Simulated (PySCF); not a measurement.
C3H2F2O2, SMILES C=C1OC(F)(F)O1.

The structure is a stationary point at TPSSh-D3(BJ)/def2-SVP. The structure was generated by enumeration, and PubChem lists no compound with its InChIKey, so it may never have been made.

Vertical ionisation energy (IE) and electron affinity (EA) in eV. Rows of orbital energies are one-electron estimates. Where ΔSCF, EOM or ADC give a negative EA the extra electron is unbound and the value depends on the basis.

```tsv
level	IE	EA
−ε(HOMO), −ε(LUMO), ωB97X/def2-TZVP (PySCF)	[?]	[?]
−ε(HOMO), −ε(LUMO), PBE/def2-TZVP (PySCF)	6.33	0.59
```

Problem. What belongs in the gaps? (The exact figures need the calculation; the answer reports its results.)

Solution. 
- −ε(HOMO), −ε(LUMO), ωB97X/def2-TZVP (PySCF), IE: 10.00
- −ε(HOMO), −ε(LUMO), ωB97X/def2-TZVP (PySCF), EA: -2.65
